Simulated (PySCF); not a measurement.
Job file and geometry (Å, from PBE0-D3(BJ)/def2-SVP) of an NMR shielding run on [WO3F]- (SMILES [O]=[W-](=[O])(=[O])[F]), GIAO PBE0/pcSseg-1 W:def2-TZVP NMR shielding, core potentials past Kr, else non-relativistic, gas phase (PySCF 2.14.0, density-fitted response routines); density fitting, a coarse starting grid and PySCF grid level 2 are the driver's defaults:

```
{"job": {"kind": "nmr", "xc": "PBE0", "basis": {"default": "pcSseg-1", "W": "def2-TZVP"}}, "charge": -1, "multiplicity": 1}
W      0.011195     0.022895     0.011679
O     -0.027409    -0.062167     1.751849
O      1.665004     0.175156    -0.515350
O     -0.884817     1.422925    -0.511112
F     -0.763962    -1.558820    -0.737076
```

Task: What does the program print?

Result: 
```
coarse grid: 29776 points
cycle   1  E = -391.7348994971  dE = -1.981e+01  |g| = 2.110e+00  |ddm| = 8.097e+00
cycle   2  E = -385.4193359969  dE =  6.316e+00  |g| = 5.905e+00  |ddm| = 4.532e+00
cycle   3  E = -392.4863366156  dE = -7.067e+00  |g| = 6.410e-01  |ddm| = 3.763e+00
cycle   4  E = -392.5372255335  dE = -5.089e-02  |g| = 3.778e-01  |ddm| = 5.831e-01
cycle   5  E = -392.5576495086  dE = -2.042e-02  |g| = 1.068e-01  |ddm| = 1.892e-01
cycle   6  E = -392.5596952437  dE = -2.046e-03  |g| = 2.077e-02  |ddm| = 7.445e-02
cycle   7  E = -392.5597697306  dE = -7.449e-05  |g| = 6.339e-03  |ddm| = 1.057e-02
cycle   8  E = -392.5597741070  dE = -4.376e-06  |g| = 4.103e-03  |ddm| = 4.564e-03
cycle   9  E = -392.5597772708  dE = -3.164e-06  |g| = 5.877e-04  |ddm| = 2.202e-03
final grid: 60824 points
cycle  10  E = -392.5596621086  dE =  2.736e-08  |g| = 1.094e-03  |ddm| = 9.347e-04
cycle  11  E = -392.5596607814  dE =  1.327e-06  |g| = 2.855e-03  |ddm| = 1.955e-03
cycle  12  E = -392.5596623162  dE = -1.535e-06  |g| = 2.530e-04  |ddm| = 1.490e-03
cycle  13  E = -392.5596623261  dE = -9.935e-09  |g| = 5.638e-05  |ddm| = 1.340e-04
cycle  14  E = -392.5596623266  dE = -5.016e-10  |g| = 8.573e-06  |ddm| = 3.168e-05
converged SCF energy = -392.5596623266

GIAO shielding tensors (ppm)
atom      isotropic    diamagn.    paramagn.     s11        s22        s33       span
  0 W          nan         nan         nan        nan        nan        nan        nan
  1 O     -349.613     398.081    -747.694   -735.176   -255.046    -58.617    676.558
  2 O     -349.676     398.070    -747.746   -735.202   -255.036    -58.791    676.411
  3 O     -349.667     398.072    -747.738   -735.155   -255.115    -58.729    676.426
  4 F      279.948     475.570    -195.622    277.850    278.011    283.984      6.134
```

Task: Turn these shieldings into chemical shifts. δ = σ(ref) − σ, references computed at the same level: 17O (σ = 334.56 ppm) against H2O; CFCl3 for 19F (σ = 177.25 ppm).

Result: Averaging equivalent atoms: O 1/2/3: 684.2; F 4: -102.7 ppm. No reference was computed at this level for W. Unscaled 19F shifts against computed CFCl3 carry errors that often reach 10 to 50 ppm. Unscaled 17O shifts of doubly bonded oxygen tend to come out too high, by tens of ppm or more. Experimental scales use liquid or dissolved standards, which lie at an offset from isolated H2O (liquid H2O: subtract about 36 ppm).

W is described by an effective core potential, so it has no shielding of its own here; spin–orbit effects on the atoms bonded to it, which can be large, are absent, and the values of these neighbours are rough.

Size and cost of the density-fitted run: 108 basis functions, 4.6 s wall time on 1 thread of an x86-64 server CPU, shared host.
